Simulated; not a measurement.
Input:

Input:
```yaml
crystal:
  periodic: [false, false, false]
  atoms:
    - {symbol: O, position_ang: [1.15230197, -0.04300574, 0.03429933]}
    - {symbol: C, position_ang: [-0.04514173, 0.30991463, 0.00244234]}
    - {symbol: O, position_ang: [-1.09223509, -0.36937562, -0.03754919]}
    - {symbol: H, position_ang: [-0.20968472, 1.43956304, 0.01134476]}
basis:
  gaussian:
    orbitals: aug-cc-pVDZ
total_charge: -1
magnetization: {spin_polarized: false}
correlation: {method: ccsd_t, electrons: outside_noble_gas}
output: {forces: true}
```

Q: Which total energy does the run end on?

A: -188.79708 Eh (CCSD(T)/aug-cc-pVDZ). The basis has 78 functions.
